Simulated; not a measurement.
Reaction (formal loss of a carbene): `BN(C)[SiH2]C` → `BN[SiH2]C` + `[CH2]` (triplet)

Calculated with an electronic-structure code (gas phase, PBE0-D4/def2-TZVP geometries, no zero-point term in ΔE). CBS: MP2 limit from def2 TZ/QZ plus the TZ coupled-cluster correction, frozen cores. This one scheme is used for every species. Functionals use def2-TZVPP. B3LYP here is the variant with VWN-RPA as its local correlation; programs differ in this. Triplets are unrestricted, without spin–orbit coupling. One conformer a species, not always the lowest.

Problem. Is it downhill or uphill in electronic energy at CCSD(T)/CBS, and by how much? (Estimate.)

Solution. The calculation gave: Uphill: ΔE = +4.17 eV.

Problem. What do these levels give: B97M-V, PBE0-D4, B3LYP-D4, BHLYP-D4, HF/def2-TZVPP, HF/CBS(def2)? (Estimate.)

Solution. The calculation gave: B97M-V 4.15, PBE0-D4 4.15, B3LYP-D4 4.11, BHLYP-D4 3.97, HF/def2-TZVPP 2.58, HF/CBS(def2) 2.58 eV.

Largest T1 diagnostic among the species: 0.012.

In def2-TZVPP, CCSD(T) changes the Hartree–Fock value by +1.49 eV (the triples alone add +0.13 eV) and MP2 changes it by +1.61 eV. From BLYP to BHLYP (50 % exact exchange), in def2-TZVPP and without D4, ΔE moves by −0.07 eV. Leaving LDA and LC-ωPBE aside and taking each functional with its dispersion term where it has one, the values, not all of them listed here, spread over 0.41 eV, from r2SCAN0-D4 to ωB97X-V. LDA lies +0.81 eV from PBE without D4.

Wall times of runs on species here (3 to 15 atoms): LC-wPBE/def2-TZVPP single point (3 runs), 0.55 to 4.2 s each; PBE0-D4/def2-TZVP vibrational analysis (3 runs), 1.9 s to 3.8 min each. They ran on 2 to 4 threads of AMD EPYC 7R13 or Arm Neoverse V2 (where recorded). Some hosts were shared, so the times are rough. The program was a development build.
